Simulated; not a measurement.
Numerical settings for neutral radon, [Rn]. Calculated with a radial shooting solver on a logarithmic mesh with Libxc functionals: Dirac Kohn-Sham, PBE, spin-unpolarised, spherical densities, point nucleus. The defaults (mesh step 0.008 in ln r, mesh end at 40 bohr or more with all orbitals vanishing there, Anderson mixing 0.5 over 9 steps, residual threshold near 1e-9 with the energy settled to 1e-9 hartree or 1e-11 of itself, here a cap of 95 iterations) give E = -23621.344 hartree and 6p3/2 at -6.788 eV in 14 iterations. Run on one thread of a shared host, so times are rough (Arm Neoverse V2): 0.18 s of CPU time, 0.18 s wall, 14 iterations on 2728 mesh points. One setting is changed at a time: mesh step in ln r 0.005; mesh step in ln r 0.012; mesh step in ln r 0.03; mesh end (bohr) 2; mesh end (bohr) 20; residual threshold 0.1; residual threshold 1e-13; mixing 0.2; linear mixing, mixing 0.05; linear mixing, mixing 0.8; mixing history 2; iteration cap 5. Which runs fail to converge, and which converge to a wrong energy?

Answer. Not converged within the cap: linear mixing, mixing 0.05; iteration cap 5. Settled on a wrong energy, with an occupied level pushed above zero by the early mesh end: mesh end (bohr) 2 (+24.3 hartree). Apart from these: no run marked as converged misses the energy by more than 1 mhartree.
